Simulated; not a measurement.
Species: the californium ion Cf85+. Configuration: [Ne] 3s2 3p1 (the NIST ground configuration).

All-electron calculation, scalar-relativistic Kohn-Sham, BLYP, spin-polarised, spherical densities, finite nucleus; open shells are filled with parallel spins first (spin-orbit coupling, left out, can overturn this in heavy ions); Fermi nuclear charge, rms radius 5.84 fm (estimated from 0.836 A^(1/3) + 0.57 fm). Program: a radial shooting solver on a logarithmic mesh with Libxc functionals.

Energy parts (eV):
part                       energy
total                  -612222.95
kinetic                 788318.32
electron-nucleus      -1434672.84
Hartree                  40169.86
exchange-correlation     -6038.28

Orbitals (lengths in bohr, moments of r in powers of bohr):
| orbital | occ. | eigenvalue (eV) | <r> | <r^4> |
|---|---|---|---|---|
| 1s up | 1 | -144214.8 | 0.01239 | 1.384e-07 |
| 1s down | 1 | -144209.0 | 0.01239 | 1.384e-07 |
| 2s up | 1 | -34296.52 | 0.05146 | 0.00001747 |
| 2s down | 1 | -34291.91 | 0.05146 | 0.00001745 |
| 2p up | 3 | -29422.73 | 0.04864 | 0.00001661 |
| 2p down | 3 | -29416.54 | 0.04864 | 0.00001660 |
| 3s up | 1 | -13895.40 | 0.1256 | 0.0004812 |
| 3s down | 1 | -13872.62 | 0.1256 | 0.0004816 |
| 3p up | 1 | -12495.72 | 0.1282 | 0.0005505 |
| 3p down | 0 | -12473.10 | 0.1282 | 0.0005512 |

The highest occupied level is 3p up at -12495.7 eV. The spin density at the nucleus is -359.3 e/bohr^3 (1s -309.5, 2s 21.6, 3s -71.3). The electron density at the nucleus is 1.147e+07 e/bohr^3 (large components only). The density falls to 0.001 e/bohr^3 at r = 0.40 bohr. Spin moment in Bohr magnetons: 1.

The calculation behind this took 0.1 s of wall time on one thread (processor not recorded).
